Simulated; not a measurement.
Born–Oppenheimer molecular dynamics of C4H10OSi (16 atoms, charge 0, multiplicity 1). It starts at the highest image of a converged band. Of that band: Neighbouring images differ by up to 1.5 eV, so the band resolves the path poorly. A vibrational analysis at the climbing image gives one clearly imaginary mode, 1646i cm⁻¹: a first-order saddle point.

Theory: RKS r2SCANh-D4/STO-3G.

- ensemble: NVE (velocity Verlet)
- time step: 0.5 fs
- steps asked: 92
- starting velocities drawn for: 300 K
- seed: 6445

First frame:

```xyz
16
Properties=species:S:1:pos:R:3
C -1.265 -0.970 -0.973
C 0.013 -0.708 -0.164
C 0.627 -1.866 0.488
O 1.860 -1.450 1.033
C 0.694 0.652 -0.374
Si -0.195 2.097 0.440
H -1.686 -1.946 -0.704
H -1.021 -0.979 -2.045
H -2.020 -0.189 -0.809
H -0.387 -1.232 1.055
H 2.145 -2.264 1.572
H 1.715 0.573 0.021
H 0.770 0.835 -1.455
H -1.521 2.244 -0.106
H -0.296 1.866 1.859
H 0.544 3.313 0.206
```

(1) What does the run give?

(2) What happens to the structure?

(3) How do temperature and energy run in time?

Results:

(1) All steps were run.

- steps done: 92
- time covered: 46 fs
- mean temperature over the second half: 577 K
- spread of the potential energy over the second half: 9.8 meV per atom
- mean potential energy of the second half above the start: -31.3 meV per atom

The conserved energy stayed within 0.21 meV per atom of its start (net change 0.1 meV per atom), so the integration is sound. The system heated up, since it started high on the potential surface and ran downhill. A run of 0.046 ps of so small a system gives no equilibrium averages. The orbitals stay closed-shell, which can raise the energy where a bond breaks towards radicals; this wasn't checked here. Limits of this set-up: minimal basis.

(2) The step under study would form C2–H10 and break C3–H10. These pairs go: C2–H10 1.39 → 1.15 Å, C3–H10 1.32 → 2.24 Å. In the last frame they stand as after the step (other bonds may differ from the relaxed reactants and products). It ends as one piece, C4H10OSi. Pairs count as bonded within 1.25 times the sum of covalent radii (0.12 Å more for H–H). This is one draw of velocities; another would differ in detail.

(3) 
```csv
time (fs),T (K),potential energy less start (eV),conserved less start (meV/atom)
0.0,300,0.000,0.00
1.5,238,0.114,0.11
3.0,167,0.245,0.19
4.5,175,0.228,0.14
6.0,225,0.139,0.19
7.5,362,-0.110,0.19
9.0,588,-0.520,0.03
10.5,741,-0.799,-0.04
12.0,755,-0.823,0.02
13.5,686,-0.698,0.04
15.0,575,-0.495,0.15
16.5,540,-0.431,0.21
18.0,641,-0.616,0.07
19.5,736,-0.790,-0.01
21.0,734,-0.785,0.06
22.5,686,-0.699,0.04
24.0,588,-0.520,0.05
25.5,462,-0.290,0.17
27.0,420,-0.215,0.15
28.5,452,-0.274,0.07
30.0,485,-0.333,0.13
31.5,559,-0.467,0.10
33.0,646,-0.625,0.01
34.5,667,-0.662,0.09
36.0,690,-0.705,0.09
37.5,719,-0.759,-0.03
39.0,646,-0.626,0.05
40.5,560,-0.467,0.19
42.0,585,-0.515,0.05
43.5,598,-0.539,0.01
45.0,557,-0.463,0.12
```

Run time: 6.4 min on 1 thread of Intel(R) Xeon(R) Platinum 8488C (Sapphire Rapids), with other jobs on the host, peak memory 0.16 GiB.
